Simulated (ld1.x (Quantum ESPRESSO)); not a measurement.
ruthenium (Ru): TM pseudisation with LDA (PZ), scalar-relativistic reference atom.

Input for ld1.x (Quantum ESPRESSO) 7.5:

```
&input
   title='Ru', zed=44., rel=1, dft='PZ', iswitch=3,
   config='[Kr] 4d7 5s1 5p0',
   nld=3, rlderiv=3.25, eminld=-2.0, emaxld=5.0, deld=0.02
 /
 &inputp
   pseudotype=2, tm=.true., lloc=0,
   nlcc=.true., rcore=1.70,
   file_pseudopw='Ru.UPF', file_wfcaegen='ae.wfc', file_wfcncgen='nc.wfc', file_beta='beta', file_chi='chi'
 /
3
5P  2  1   0.00   0.00  2.70  2.70  0.0
4D  3  2   7.00   0.00  1.65  1.65  0.0
5S  1  0   1.00   0.00  3.00  3.00  0.0
 &test
   configts(1)='4d7 5s1 5p0'
 /
```

Command:

```bash
ld1.x < Ru.in > Ru.out
```

Output (shortened: banner, matrices, multipoles, cross overlaps and the repeated all-electron block are left out):

```
Program LD1 v.7.5
     --------------------------- All-electron run ----------------------------

     Ru
     scalar relativistic calculation

     atomic number is 44.00
     dft =PZ   lsd =0 sic =0 latt =0  beta=0.20 tr2=1.0E-14
     Exchange-correlation= PZ
                           (   1   1   0   0   0   0   0)
     mesh =1233 r(mesh) = 101.06970 a.u. xmin = -7.00 dx = 0.01250
     1 Ry =  13.60569312 eV, c = 137.03599908

     n l     nl                  e(Ry)          e(Ha)          e(eV)
     1 0     1S 1( 2.00)     -1610.2507      -805.1253    -21908.5768
     2 0     2S 1( 2.00)      -231.5812      -115.7906     -3150.8228
     2 1     2P 1( 6.00)      -207.5555      -103.7777     -2823.9360
     3 0     3S 1( 2.00)       -40.7426       -20.3713      -554.3318
     3 1     3P 1( 6.00)       -32.8475       -16.4238      -446.9136
     4 0     4S 1( 2.00)        -5.6183        -2.8092       -76.4411
     4 1     4P 1( 6.00)        -3.4198        -1.7099       -46.5287
     3 2     3D 1(10.00)       -20.1019       -10.0509      -273.5001
     4 2     4D 1( 7.00)        -0.3971        -0.1985        -5.4022
     5 0     5S 1( 1.00)        -0.3321        -0.1660        -4.5182
     5 1     5P 1( 0.00)        -0.0761        -0.0381        -1.0359

     final scf error:  3.3E-15 reached in  29 iterations

     Etot =   -9052.553611 Ry,   -4526.276805 Ha, -123166.266408 eV

     Ekin =    9358.614021 Ry,    4679.307010 Ha,  127330.430422 eV
     Encl =  -21846.522032 Ry,  -10923.261016 Ha, -297237.074570 eV
     Eh   =    3693.040664 Ry,    1846.520332 Ha,   50246.377963 eV
     Exc  =    -257.686264 Ry,    -128.843132 Ha,   -3506.000224 eV

     normalization and overlap integrals

     s(1S/1S) =  1.000000  <r> =   0.0335  <r2> =    0.0015  r(max) =   0.0216
     s(2S/2S) =  1.000000  <r> =   0.1458  <r2> =    0.0251  r(max) =   0.1229
     s(2P/2P) =  1.000000  <r> =   0.1270  <r2> =    0.0197  r(max) =   0.0981
     s(3S/3S) =  1.000000  <r> =   0.4034  <r2> =    0.1864  r(max) =   0.3600
     s(3P/3P) =  1.000000  <r> =   0.4036  <r2> =    0.1894  r(max) =   0.3555
     s(4S/4S) =  1.000000  <r> =   1.0176  <r2> =    1.1752  r(max) =   0.9078
     s(4P/4P) =  1.000000  <r> =   1.1275  <r2> =    1.4608  r(max) =   0.9785
     s(3D/3D) =  1.000000  <r> =   0.3844  <r2> =    0.1770  r(max) =   0.3022
     s(4D/4D) =  1.000000  <r> =   1.7064  <r2> =    3.6581  r(max) =   1.2102
     s(5S/5S) =  1.000000  <r> =   3.3368  <r2> =   12.8661  r(max) =   2.7273
     s(5P/5P) =  1.000000  <r> =   5.0236  <r2> =   30.1497  r(max) =   3.8221

     ------------------------ End of All-electron run ------------------------

     --------------------- Generating NC pseudopotential ---------------------

      Generating local pot.: lloc=0, matching radius rcloc =   3.0000

      Computing core charge for nlcc:

       r > 1.72 : true rho core
       r < 1.72 : rho core = a sin(br)/r    a=   2.77  b=   1.58

      Integrated core pseudo-charge :   3.81

      Wfc   5P  rcut= 2.693  Using Troullier-Martins method

      Wfc   4D  rcut= 1.634  Using Troullier-Martins method

     ------------------- End of pseudopotential generation -------------------

     Computing logarithmic derivative in   3.26931
     Computing logarithmic derivative in   3.26931
     Computing the partial wave expansion
       no projector for channel:   0
     R is outside the sphere for l=    1 j= 0.00
     R is outside the sphere for l=    2 j= 0.00

     ---------------------- Testing the pseudopotential ----------------------

     Ru
     scalar relativistic calculation

     atomic number is 44.00   valence charge is  8.00
     dft =PZ   lsd =0 sic =0 latt =0  beta=0.20 tr2=1.0E-14
     mesh =1233 r(mesh) = 101.06970 xmin = -7.00 dx = 0.01250

     n l     nl             e AE (Ry)        e PS (Ry)    De AE-PS (Ry)
     3 2     4D   1( 7.00)       -0.39706       -0.39706        0.00000
     1 0     5S   1( 1.00)       -0.33208       -0.33208        0.00000
     2 1     5P   1( 0.00)       -0.07614       -0.07614       -0.00000

     eps = 9.0E-16  iter =  9

     Etot =   -9052.553611 Ry,   -4526.276805 Ha, -123166.266408 eV
     Etotps =   -36.430781 Ry,     -18.215391 Ha,    -495.666029 eV

     Ekin =      33.378983 Ry,      16.689492 Ha,     454.144201 eV
     Encl =     -52.354944 Ry,     -26.177472 Ha,    -712.325296 eV
     Ehrt =      31.185493 Ry,      15.592746 Ha,     424.300242 eV
     Ecxc =     -11.412372 Ry,      -5.706186 Ha,    -155.273237 eV
     (Ecc =      -3.297649 Ry,      -1.648824 Ha,     -44.866798 eV)
     Epseu=     -37.227941 Ry,     -18.613970 Ha,    -506.511939 eV

     ---------------------- End of pseudopotential test ----------------------
```

Generation and configuration tests took about 1.9 s on one core of a shared server CPU.

Transferability test of the new file with ld1.x, input:

```
&input
   title='Ru', zed=44., rel=1, dft='PZ', iswitch=2,
   config='[Kr] 4d7 5s1 5p0'
 /
 &test
   file_pseudo='Ru.UPF', nconf=10,
   configts(1)='4d7 5s1 5p0',
   configts(2)='4d7 5s0 5p0',
   configts(3)='4d6 5s0 5p0',
   configts(4)='4d5 5s0 5p0',
   configts(5)='4d7 5s0.5 5p0',
   configts(6)='4d6 5s1 5p0',
   configts(7)='4d7.5 5s0.5 5p0',
   configts(8)='4d6 5s2 5p0',
   configts(9)='4d7 5s1 5p0', lsdts(9)=1,
   configts(10)='4d7 5s0 5p0', lsdts(10)=1
 /
```

```bash
ld1.x < Ru.test.in > Ru.test.out
```

Pseudopotential blocks of its output, shortened (energy terms left out):

```
     ---------------------- Testing the pseudopotential ----------------------

     n l     nl             e AE (Ry)        e PS (Ry)    De AE-PS (Ry)
     3 2     4D   1( 7.00)       -0.39706       -0.39706        0.00000
     1 0     5S   1( 1.00)       -0.33208       -0.33208        0.00000
     2 1     5P   1( 0.00)       -0.07614       -0.07614       -0.00000

     eps = 5.6E-16  iter =  9

     Etot =   -9052.553611 Ry,   -4526.276805 Ha, -123166.266408 eV
     Etotps =   -36.430781 Ry,     -18.215391 Ha,    -495.666029 eV

     ---------------------- End of pseudopotential test ----------------------

          ---------------------- Testing the pseudopotential ----------------------

     n l     nl             e AE (Ry)        e PS (Ry)    De AE-PS (Ry)
     3 2     4D   1( 7.00)       -0.94100       -0.93991       -0.00109
     1 0     5S   1( 0.00)       -0.79594       -0.79784        0.00190
     2 1     5P   1( 0.00)       -0.46105       -0.46275        0.00170

     eps = 6.5E-17  iter =  7

     Etot =   -9051.994038 Ry,   -4525.997019 Ha, -123158.653035 eV
     Etotps =   -35.870355 Ry,     -17.935178 Ha,    -488.041047 eV
     dEtot_ae =       0.559573 Ry
     dEtot_ps =       0.560426 Ry,   Delta E=      -0.000853 Ry

     ---------------------- End of pseudopotential test ----------------------

          ---------------------- Testing the pseudopotential ----------------------

     n l     nl             e AE (Ry)        e PS (Ry)    De AE-PS (Ry)
     3 2     4D   1( 6.00)       -1.79164       -1.81221        0.02058  !
     1 0     5S   1( 0.00)       -1.42522       -1.43205        0.00683  !
     2 1     5P   1( 0.00)       -1.00002       -1.00309        0.00308

     eps = 5.4E-15  iter =  7

     Etot =   -9050.638922 Ry,   -4525.319461 Ha, -123140.215735 eV
     Etotps =   -34.506923 Ry,     -17.253461 Ha,    -469.490601 eV
     dEtot_ae =       1.914689 Ry
     dEtot_ps =       1.923858 Ry,   Delta E=      -0.009169 Ry

     ---------------------- End of pseudopotential test ----------------------

          ---------------------- Testing the pseudopotential ----------------------

     n l     nl             e AE (Ry)        e PS (Ry)    De AE-PS (Ry)
     3 2     4D   1( 5.00)       -2.76098       -2.81749        0.05651  !
     1 0     5S   1( 0.00)       -2.13394       -2.15976        0.02582  !
     2 1     5P   1( 0.00)       -1.62704       -1.64090        0.01386  !

     eps = 7.2E-17  iter =  7

     Etot =   -9048.371589 Ry,   -4524.185794 Ha, -123109.367097 eV
     Etotps =   -32.201740 Ry,     -16.100870 Ha,    -438.126996 eV
     dEtot_ae =       4.182022 Ry
     dEtot_ps =       4.229041 Ry,   Delta E=      -0.047019 Ry

     ---------------------- End of pseudopotential test ----------------------

          ---------------------- Testing the pseudopotential ----------------------

     n l     nl             e AE (Ry)        e PS (Ry)    De AE-PS (Ry)
     3 2     4D   1( 7.00)       -0.65847       -0.65769       -0.00077
     1 0     5S   1( 0.50)       -0.55749       -0.55814        0.00065
     2 1     5P   1( 0.00)       -0.26051       -0.26100        0.00049

     eps = 4.1E-15  iter =  7

     Etot =   -9052.331945 Ry,   -4526.165973 Ha, -123163.250495 eV
     Etotps =   -36.208922 Ry,     -18.104461 Ha,    -492.647486 eV
     dEtot_ae =       0.221666 Ry
     dEtot_ps =       0.221859 Ry,   Delta E=      -0.000193 Ry

     ---------------------- End of pseudopotential test ----------------------

          ---------------------- Testing the pseudopotential ----------------------

     n l     nl             e AE (Ry)        e PS (Ry)    De AE-PS (Ry)
     3 2     4D   1( 6.00)       -1.14778       -1.16211        0.01433  !
     1 0     5S   1( 1.00)       -0.89100       -0.89119        0.00019
     2 1     5P   1( 0.00)       -0.53127       -0.52929       -0.00198

     eps = 8.6E-15  iter = 11

     Etot =   -9051.794948 Ry,   -4525.897474 Ha, -123155.944269 eV
     Etotps =   -35.666009 Ry,     -17.833004 Ha,    -485.260769 eV
     dEtot_ae =       0.758663 Ry
     dEtot_ps =       0.764773 Ry,   Delta E=      -0.006109 Ry

     ---------------------- End of pseudopotential test ----------------------

          ---------------------- Testing the pseudopotential ----------------------

     n l     nl             e AE (Ry)        e PS (Ry)    De AE-PS (Ry)
     3 2     4D   1( 7.50)       -0.31897       -0.31536       -0.00361
     1 0     5S   1( 0.50)       -0.30050       -0.30221        0.00171
     2 1     5P   1( 0.00)       -0.05983       -0.06114        0.00130

     eps = 7.4E-15  iter =  9

     Etot =   -9052.574263 Ry,   -4526.287131 Ha, -123166.547392 eV
     Etotps =   -36.449983 Ry,     -18.224991 Ha,    -495.927278 eV
     dEtot_ae =      -0.020652 Ry
     dEtot_ps =      -0.019201 Ry,   Delta E=      -0.001450 Ry

     ---------------------- End of pseudopotential test ----------------------

          ---------------------- Testing the pseudopotential ----------------------

     n l     nl             e AE (Ry)        e PS (Ry)    De AE-PS (Ry)
     3 2     4D   1( 6.00)       -0.57493       -0.58827        0.01334  !
     1 0     5S   1( 2.00)       -0.39908       -0.39737       -0.00171
     2 1     5P   1( 0.00)       -0.10983       -0.10758       -0.00226

     eps = 7.4E-15  iter = 12

     Etot =   -9052.434981 Ry,   -4526.217490 Ha, -123164.652363 eV
     Etotps =   -36.305144 Ry,     -18.152572 Ha,    -493.956654 eV
     dEtot_ae =       0.118630 Ry
     dEtot_ps =       0.125637 Ry,   Delta E=      -0.007007 Ry

     ---------------------- End of pseudopotential test ----------------------

          ---------------------- Testing the pseudopotential ----------------------

     n l     nl             e AE (Ry)        e PS (Ry)    De AE-PS (Ry)
     3 2     4D   1( 5.00)       -0.44513       -0.45813        0.01299  !
     1 0     5S   1( 1.00)       -0.36361       -0.36376        0.00015
     2 1     5P   1( 0.00)       -0.09266       -0.09234       -0.00032
     3 2     4D   2( 2.00)       -0.31149       -0.28739       -0.02410  !
     1 0     5S   2( 0.00)       -0.27382       -0.27328       -0.00054
     2 1     5P   2( 0.00)       -0.04390       -0.04477        0.00088

     eps = 9.7E-15  iter = 17

     Etot =   -9052.674808 Ry,   -4526.337404 Ha, -123167.915377 eV
     Etotps =   -36.580113 Ry,     -18.290056 Ha,    -497.697791 eV
     dEtot_ae =      -0.121197 Ry
     dEtot_ps =      -0.149332 Ry,   Delta E=       0.028135 Ry

     ---------------------- End of pseudopotential test ----------------------

          ---------------------- Testing the pseudopotential ----------------------

     n l     nl             e AE (Ry)        e PS (Ry)    De AE-PS (Ry)
     3 2     4D   1( 5.00)       -0.99160       -1.00365        0.01206  !
     1 0     5S   1( 0.00)       -0.82090       -0.82360        0.00270
     2 1     5P   1( 0.00)       -0.47562       -0.47733        0.00171
     3 2     4D   2( 2.00)       -0.86871       -0.84370       -0.02501  !
     1 0     5S   2( 0.00)       -0.76009       -0.76007       -0.00002
     2 1     5P   2( 0.00)       -0.43967       -0.44122        0.00155

     eps = 2.5E-15  iter = 14

     Etot =   -9052.085805 Ry,   -4526.042903 Ha, -123159.901590 eV
     Etotps =   -35.989869 Ry,     -17.994934 Ha,    -489.667110 eV
     dEtot_ae =       0.467805 Ry
     dEtot_ps =       0.440912 Ry,   Delta E=       0.026893 Ry

     ---------------------- End of pseudopotential test ----------------------
```
